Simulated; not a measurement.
`C[O][Y]([NH2])[NH2]` + `S[SiH2]BCl` → `CS[SiH2]BCl` + `[NH2][Y]([NH2])[OH]`  (substitution at a C–O bond)

Isolated molecules relaxed with PBE0-D4/def2-TZVP; ΔE leaves out vibrations. CCSD(T)/CBS is the MP2 limit (def2-TZVPP, def2-QZVPP) plus CCSD(T) − MP2 in def2-TZVPP, frozen cores. Functionals use def2-TZVPP. Elements past krypton have def2 core potentials. For Y outer-core shells are correlated without core-valence functions, which leaves a few kJ/mol of doubt a bond. One conformer a species, not always the lowest.

CCSD(T)/CBS gives -0.45 eV.

Question: Another level gave -0.27 eV. Which?
A. PBE0-D4/def2-TZVPP
B. MP2/def2-TZVPP
C. HF/def2-TZVPP
D. CCSD/def2-TZVPP

Answer: C. HF/def2-TZVPP -0.27, MP2/def2-TZVPP -0.46, CCSD/def2-TZVPP -0.37, PBE0-D4 -0.41 eV.

Largest T1 diagnostic among the species: 0.013.

The D4 term adds −0.06 eV with B3LYP and −0.04 eV with PBE0; it sums over pairs of atoms, weighted by their polarisabilities, and B3LYP, whose exchange is more repulsive, gets the larger term. In def2-TZVPP, CCSD(T) changes the Hartree–Fock value by −0.12 eV (the triples alone add −0.02 eV) and MP2 changes it by −0.19 eV.

B3LYP here is the variant with VWN-RPA as its local correlation; programs differ in this.

CCSD(T)/CBS has its own doubt, a few kJ/mol and more with outer-core shells, so smaller differences from it don't rank the levels.

Wall-clock times of runs on species here (8 to 12 atoms): PBE0-D4/def2-TZVPP single point (4 runs), 2 to 8.5 s each; MP2/def2-QZVPP single point (4 runs), 10 to 82 s each; PBE0-D4/def2-TZVP vibrational analysis (3 runs), 76 s to 7 min each; CCSD(T)/def2-TZVPP single point (4 runs), 52 s to 13 min each. They ran on 2 to 4 threads of various AMD EPYC and Arm Neoverse processors. The hosts were shared with other jobs. The program was a development build.
